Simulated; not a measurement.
The numbers below are computed, except where a source is named.
Neutral fermium, 100 electrons, occupied as [Rn] 5f10 6d2 7s2 (not the ground configuration). Level of theory: non-relativistic Kohn-Sham, PBE, spin-polarised, spherical densities, point nucleus; open shells are filled with parallel spins first (spin-orbit coupling, left out, can overturn this in heavy ions); relativity is left out, which matters for an element this heavy (a radial shooting solver on a logarithmic mesh with Libxc functionals).

X-ray form factor f0, the Fourier transform of the density (f0(0) = 100):

sin(theta)/lambda (1/angstrom),f0 (electrons)
0.05,98.230
0.1,94.169
0.15,89.449
0.2,84.605
0.25,79.783
0.3,75.130
0.4,66.783
0.5,59.824
0.6,53.982
0.8,44.764
1,38.073
1.25,31.920
1.5,26.911
2,19.082

Run time: the run behind this took 0.33 s of wall time on one thread (processor not recorded).
